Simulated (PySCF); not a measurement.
The aim was a calculation of Br3Sb (SMILES [Br][Sb]([Br])[Br]), singlet, geometry from GFN2-xTB, with MN15/STO-3G (all electrons, no relativity) run with PySCF.

The PySCF input:
```python
from pyscf import gto, scf, dft

mol = gto.Mole()
mol.atom = '''
Sb   -0.00413985   -0.01064399    0.88516115
Br    0.53481106   -2.11563932   -0.45294609
Br    0.46881373    0.45060767    0.49832499
Br   -2.10115080    0.60428760   -0.43256745
'''
mol.basis = 'sto-3g'
mol.verbose = 4
mol.build()

mf = dft.RKS(mol)
mf.xc = 'mn15'
mf.kernel()
```

The log (banner, timings and long lists left out):

```
PySCF version 2.14.0

[INPUT] verbose = 4
[INPUT] num. atoms = 4
[INPUT] num. electrons = 156
[INPUT] charge = 0
[INPUT] spin (= nelec alpha-beta = 2S) = 0
[INPUT] symmetry False subgroup None
[INPUT] Mole.unit = angstrom
[INPUT] Symbol           X                Y                Z      unit          X                Y                Z       unit  Magmom
[INPUT]  1 Sb    -0.004139850000  -0.010643990000   0.885161150000 AA   -0.007823182697  -0.020114225973   1.672712149605 Bohr   0.0
[INPUT]  2 Br     0.534811060000  -2.115639320000  -0.452946090000 AA    1.010646431788  -3.997978893161  -0.855944059293 Bohr   0.0
[INPUT]  3 Br     0.468813730000   0.450607670000   0.498324990000 AA    0.885929553136   0.851525085928   0.941697752127 Bohr   0.0
[INPUT]  4 Br    -2.101150800000   0.604287600000  -0.432567450000 AA   -3.970599558411   1.141938064471  -0.817434010901 Bohr   0.0

nuclear repulsion = 2618.86667448241
number of shells = 35
number of NR pGTOs = 243
number of NR cGTOs = 81
basis = sto-3g
ecp = {}

******** <class 'pyscf.dft.rks.RKS'> ********
method = RKS
initial guess = minao
damping factor = 0
level_shift factor = 0
DIIS = <class 'pyscf.scf.diis.CDIIS'>
diis_start_cycle = 1
diis_space = 8
diis_damp = 0
SCF conv_tol = 1e-09
SCF conv_tol_grad = None
SCF max_cycles = 50
direct_scf = True
direct_scf_tol = 1e-13
XC library pyscf.dft.libxc version 7.1.2
    S. Lehtola, C. Steigemann, M. J. T. Oliveira, and M. A. L. Marques,  SoftwareX 7, 1–5 (2018)
XC functionals = mn15
    H. S. Yu, X. He, S. L. Li, and D. G. Truhlar,  Chem. Sci. 7, 5032–5051 (2016)
    H. S. Yu, X. He, S. L. Li, and D. G. Truhlar,  Chem. Sci. 7, 5032–5051 (2016)
radial grids:
    Treutler-Ahlrichs [JCP 102, 346 (1995); DOI:10.1063/1.469408] (M4) radial grids

becke partition: Becke, JCP 88, 2547 (1988); DOI:10.1063/1.454033
pruning grids: <function nwchem_prune>
grids dens level: 3
symmetrized grids: False
atomic radii adjust function: <function treutler_atomic_radii_adjust>
small_rho_cutoff = 0
Set gradient conv threshold to 3.16228e-05
Initial guess from minao.
tot grids = 83232
init E= -13863.8404400344
  HOMO = -0.593296799736349  LUMO = -0.433434301191551  gap/eV = 4.35008
cycle= 1 E= -13853.8867138278  delta_E= 9.95  |g|= 0.425  |ddm|= 10.3
  HOMO = -0.09483737626554  LUMO = 0.0734285402786932  gap/eV = 4.57875
cycle= 2 E= -13853.95645086  delta_E= -0.0697  |g|= 0.332  |ddm|= 5.61
  HOMO = -0.112703074059515  LUMO = 0.114962875527366  gap/eV = 6.19511
cycle= 3 E= -13854.031818549  delta_E= -0.0754  |g|= 0.0273  |ddm|= 2.47
  HOMO = -0.124583751189396  LUMO = 0.109191475992532  gap/eV = 6.36135
cycle= 4 E= -13854.0323453596  delta_E= -0.000527  |g|= 0.00251  |ddm|= 0.282
  HOMO = -0.124701926625957  LUMO = 0.109644407957158  gap/eV = 6.37689
cycle= 5 E= -13854.0323575555  delta_E= -1.22e-05  |g|= 0.000552  |ddm|= 0.0541
  HOMO = -0.124766680318409  LUMO = 0.109486068229258  gap/eV = 6.37434
cycle= 6 E= -13854.0323580402  delta_E= -4.85e-07  |g|= 4.54e-05  |ddm|= 0.0113
  HOMO = -0.124760584223232  LUMO = 0.109496002521765  gap/eV = 6.37445
cycle= 7 E= -13854.0323580429  delta_E= -2.67e-09  |g|= 6.14e-06  |ddm|= 0.000792
  HOMO = -0.124760964423489  LUMO = 0.10949583854837  gap/eV = 6.37445
cycle= 8 E= -13854.0323580429  delta_E= -1.82e-11  |g|= 9.25e-07  |ddm|= 0.000123
  HOMO = -0.124761018902453  LUMO = 0.109495711887564  gap/eV = 6.37445
Extra cycle  E= -13854.0323580429  delta_E= 5.09e-11  |g|= 2.85e-07  |ddm|= 1.58e-05
converged SCF energy = -13854.0323580429
```

Find the mistake and give the fix.

Atom 3 was placed far too close to atom 1. The run ends without an error, but with the wrong result: -13854.03236 Eh against -13880.12917 Eh for the correct input (26.10 Eh). Signs: nuclear repulsion 2618.87 Eh in place of 1623.89 Eh. Mend: move it back to a bonding distance.
```diff
-Br    0.46881373    0.45060767    0.49832499
+    Br    1.57237210    1.52686154   -0.40429270
```
